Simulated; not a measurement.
Kinetic energies: the exact non-interacting value of the Kohn-Sham orbitals and orbital-free approximations, as 100 (|E| - |E exact|)/|E exact|, negative where the magnitude is too small. Species: Og [Rn] 5f14 6d10 7s2 7p6; Hf4+ [Xe] 4f14. All-electron calculation, non-relativistic Kohn-Sham, exchange-only B88, spin-polarised, spherical densities, point nucleus. Program: a radial shooting solver on a logarithmic mesh with Libxc functionals. Every spin shell is full or empty, so the densities are truly spherical. Functionals are evaluated on that one density, not self-consistently.

| functional | Og | Hf4+ |
|---|---|---|
| exact (hartree) | 46324.4 | 14319.2 |
| Thomas-Fermi | -4.08 | -4.83 |
| von Weizsacker | -68.95 | -63.27 |
| TF + vW | +26.98 | +31.90 |
| TF + vW/9 | -0.63 | -0.75 |
| TF + vW/5 | +2.13 | +2.51 |
| LC94 | +0.03 | -0.04 |
| APBEK | +0.04 | -0.01 |
| revAPBEK | +0.15 | +0.14 |
| Thakkar | -0.89 | -0.80 |
| Pearson | -0.74 | -0.92 |
| LKT | +13.75 | +16.53 |
| DePristo-Kress | -0.22 | -0.24 |

Timing: of two timed runs behind this, the shorter took 0.38 s of wall time and the longer 0.52 s, on one thread (processor not recorded).
